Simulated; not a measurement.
A set of 12 reactions (isomerisation), with CCSD(T)/CBS values in kJ/mol:

```json
{"reaction": "`O=[C](S)[GaH2]` → `C1[O][GaH][S]1`", "ΔE": "-169.1"}
{"reaction": "`C[SiH2]BO[SiH3]` → `C[SiH2]OB[SiH3]`", "ΔE": "-12.8"}
{"reaction": "`C=COCC` → `CCCC=O`", "ΔE": "-65.0"}
{"reaction": "`C[SiH2]BO[SiH3]` → `COB[SiH2][SiH3]`", "ΔE": "156.8"}
{"reaction": "`BO[SiH](C)F` → `CB(F)O[SiH3]`", "ΔE": "-0.1"}
{"reaction": "`CC(C)C(C)(C)C` → `CCC(C)C(C)C`", "ΔE": "7.1"}
{"reaction": "`C[O][Ge]([F])([F])[F]` → `FC(F)(F)[O][GeH3]`", "ΔE": "290.5"}
{"reaction": "`O[SiH](F)C[SiH3]` → `C[SiH2]O[SiH2]F`", "ΔE": "-98.9"}
{"reaction": "`C[O][SnH2][CH]=N` → `C[NH][SnH2][CH]=O`", "ΔE": "16.5"}
{"reaction": "`C=C=C(O)[SiH3]` → `C#COC[SiH3]`", "ΔE": "101.9"}
{"reaction": "`CCBO` → `CB(C)O`", "ΔE": "-60.8"}
{"reaction": "`C=C1OC=C1C` → `CC(C)=C=C=O`", "ΔE": "-55.9"}
```

Isolated molecules relaxed with PBE0-D4/def2-TZVP; ΔE leaves out vibrations. CCSD(T)/CBS is the MP2 limit (def2-TZVPP, def2-QZVPP) plus CCSD(T) − MP2 in def2-TZVPP, frozen cores. DFT in def2-TZVPP. B3LYP here is the variant with VWN-RPA as its local correlation; programs differ in this. def2 core potentials past Kr. For Ga, Ge, Sn outer-core shells are correlated without core-valence functions, which leaves a few kJ/mol of doubt a bond. Scalar relativity is left out up to krypton. One conformer a species, not always the lowest.

Q: Give the mean, mean absolute and largest difference (level minus CCSD(T)/CBS, kJ/mol) for: PBE-D4, PBE0-D4, B3LYP-D4, ωB97M-V, B2PLYP, PBE, PBE0, B3LYP, HF/def2-TZVPP, MP2/def2-TZVPP, SCS-MP2/def2-TZVPP, HF/def2-QZVPP, SCS-MP2/def2-QZVPP, CCSD/CBS(def2). (An estimate is asked.)

A: Computed: 
| level | mean | mean absolute | largest |
| --- | --- | --- | --- |
| PBE-D4 | -5.1 | 13.5 | -34.4 |
| PBE0-D4 | -5.2 | 8.9 | -33.8 |
| B3LYP-D4 | -2.7 | 8.5 | 25.2 |
| ωB97M-V | -2.4 | 4.4 | -25.6 |
| B2PLYP | -2.4 | 4.8 | -23.7 |
| PBE | -5.4 | 13.8 | -34.4 |
| PBE0 | -5.4 | 9.0 | -34.0 |
| B3LYP | -3.2 | 9.4 | -26.0 |
| HF/def2-TZVPP | -3.3 | 9.5 | -23.0 |
| MP2/def2-TZVPP | -0.8 | 6.1 | 17.9 |
| SCS-MP2/def2-TZVPP | -0.6 | 5.8 | 16.9 |
| HF/def2-QZVPP | -2.3 | 9.2 | -25.4 |
| SCS-MP2/def2-QZVPP | 0.6 | 6.2 | 22.4 |
| CCSD/CBS(def2) | 0.1 | 1.9 | 6.5 |

The largest T1 diagnostic in the set is 0.017, for `O=[C](S)[GaH2]` (customary mark 0.02).

CCSD(T)/CBS is a level of theory with its own doubt, and the functionals carry their triple-zeta basis error, so these figures describe this set and don't rank the functionals.

Wall times of runs on species here (7 to 23 atoms): PBE-D4/def2-TZVPP single point (23 runs), 1 to 17 s each on 2 to 4 threads, plus one NVIDIA H100 GPU for 2 of the runs; B97M-V/def2-TZVPP single point (14 runs), 3.1 to 41 s each on 2 to 4 threads, plus one NVIDIA H100 GPU for 2 of the runs; MP2/def2-QZVPP single point (23 runs), 7.5 s to 1.8 min each on 2 to 4 threads, plus one NVIDIA H100 GPU for 3 of the runs; PBE0-D4/def2-TZVP vibrational analysis (11 runs), 40 s to 4.7 min each on 2 to 4 threads. They ran on various AMD EPYC, Arm Neoverse and Intel Xeon processors (where recorded). Some hosts and some GPUs were shared with other jobs. The program was a development build.
